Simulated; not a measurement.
Reactions of `FCOB[SiH2]S`.

Isolated molecules relaxed with PBE0-D4/def2-TZVP; ΔE leaves out vibrations. CCSD(T)/CBS adds triple-zeta CCSD(T) − MP2 to the extrapolated MP2 energy (def2 sets, frozen cores). This one scheme is used for every species, atoms too. Functionals use def2-TZVPP. No spin–orbit coupling; open shells (•) take unrestricted orbitals. Spin–orbit coupling would lower the free atoms: a little for B, C, F, O, S, Si. Elements past krypton have def2 core potentials. Bonds to Ge, Te are less sure, by a few kJ/mol each and by 10 to 20 or more in all where they break to atoms, as the def2 sets lack core-valence functions. Scalar relativity is left out up to krypton. One conformer a species, not always the lowest.

| reaction | PBE0-D4 (kJ/mol) | ωB97X-V (kJ/mol) |
| --- | --- | --- |
| `FCOB[SiH2]S` + `OCS` → `SCO[SiH2]S` + `BOCF` | -119 | -129 |
| `FCOB[SiH2]S` + H–F → `FBOCF` + `[SiH3]S` | -164 | -175 |
| `FCOB[SiH2]S` → B• + C• + F• + 6 H• + O• + S• + Si• | 4266 | 4292 |
| `FCOB[SiH2]S` + HCl → `S[SiH2]BCl` + `OCF` | 29 | 34 |
| `FCOB[SiH2]S` + CH₃NH₂ → `CNBOCF` + `[SiH3]S` | -144 | -148 |
| `FCOB[SiH2]S` + H₂Te → `S[SiH2][TeH]` + `BOCF` | -82 | -79 |
| `FCOB[SiH2]S` + H₂ → `FCOB[SiH3]` + H₂S | 40 | 34 |
| `FCOB[SiH2]S` + HCl → `S[SiH2]Cl` + `BOCF` | -114 | -121 |
| `FCOB[SiH2]S` + GeH₄ → `S[SiH2][GeH3]` + `BOCF` | -38 | -36 |

(1) Give the CCSD(T)/CBS values in the same order. (Estimate.)

Largest T1 diagnostic: 0.014, for `FCOB[SiH3]`.

## Answers

(1) The calculation gave: -131, -167, 4261, 34, -147, -87, 39, -121, -40 kJ/mol.

Wall-clock times of runs on species here (2 to 13 atoms): PBE0-D4/def2-TZVPP single point (20 runs), 0.05 to 8.5 s each on 2 to 4 threads, plus one NVIDIA H100 GPU for one of the runs; PBE0-D4/def2-TZVP vibrational analysis (17 runs), 0.15 s to 4.4 min each on 2 to 4 threads. They ran on various AMD EPYC, Arm Neoverse and Intel Xeon processors (where recorded). Some hosts and some GPUs were shared, so the times are rough. The program was a development build.
